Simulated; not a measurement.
Start from `FC1[SiH2][Te]1` and change one element to get `FC1[SiH2][Se]1`.

PBE0-D4/def2-TZVP geometries, multiplicity 1.

Elements past krypton have def2 core potentials. Scalar relativity is left out up to krypton.

```json
{"property": "ideal-gas entropy at 298 K and 1 bar (rigid rotor, harmonic PBE0-D4/def2-TZVP) / J/(mol·K)", "`FC1[SiH2][Te]1`": "320"}
{"property": "HOMO energy (ωB97M-V/def2-TZVPP) / eV", "`FC1[SiH2][Te]1`": "-8.56"}
{"property": "LUMO energy (PBE0/def2-TZVPP) / eV", "`FC1[SiH2][Te]1`": "-1.35"}
{"property": "size of the dipole moment (PBE/def2-TZVPP) / D", "`FC1[SiH2][Te]1`": "1.45"}
{"property": "HOMO–LUMO gap (B3LYP/def2-TZVPP) / eV", "`FC1[SiH2][Te]1`": "4.73"}
{"property": "HOMO–LUMO gap (ωB97M-V/def2-TZVPP) / eV", "`FC1[SiH2][Te]1`": "9.04"}
```

(1) What does the change do to each property? (Estimate.)

Results:

(1) The calculation gave: 
```json
{"property": "ideal-gas entropy at 298 K and 1 bar (rigid rotor, harmonic PBE0-D4/def2-TZVP) / J/(mol·K)", "`FC1[SiH2][Se]1`": "310", "shift": "-10"}
{"property": "HOMO energy (ωB97M-V/def2-TZVPP) / eV", "`FC1[SiH2][Se]1`": "-9.22", "shift": "-0.66"}
{"property": "LUMO energy (PBE0/def2-TZVPP) / eV", "`FC1[SiH2][Se]1`": "-0.85", "shift": "0.50"}
{"property": "size of the dipole moment (PBE/def2-TZVPP) / D", "`FC1[SiH2][Se]1`": "1.74", "shift": "0.29"}
{"property": "HOMO–LUMO gap (B3LYP/def2-TZVPP) / eV", "`FC1[SiH2][Se]1`": "5.79", "shift": "1.06"}
{"property": "HOMO–LUMO gap (ωB97M-V/def2-TZVPP) / eV", "`FC1[SiH2][Se]1`": "10.15", "shift": "1.11"}
```

With PBE0 the HOMO falls by 0.59 eV and the LUMO rises by 0.50 eV, so the gap widens by about 1.09 eV. PBE moves the HOMO by -0.47 eV and ωB97M-V by -0.66 eV. Dipoles are sizes alone; their direction can turn.

B3LYP here is the variant with VWN-RPA as its local correlation; programs differ in this.

Spin–orbit coupling is left out; it splits and shifts lone-pair levels of the heavy atoms by tenths of an eV.

Positive LUMOs are unbound, so they and the gaps depend on the basis.

Wall-clock times of runs on species here (7 atoms): PBE0-D4/def2-TZVPP single point (2 runs), 3.2 to 3.9 s each; B97M-V/def2-TZVPP single point (2 runs), 8.5 to 12 s each; wB97M-V/def2-TZVPP single point (2 runs), 11 to 16 s each; PBE0-D4/def2-TZVP relaxation (2 runs), 25 to 37 s each; PBE0-D4/def2-TZVP vibrational analysis (2 runs), 1.7 to 2.4 min each. They ran on 2 threads of AMD EPYC 7B13 or Arm Neoverse V1. The hosts were shared, and the program was a development build.
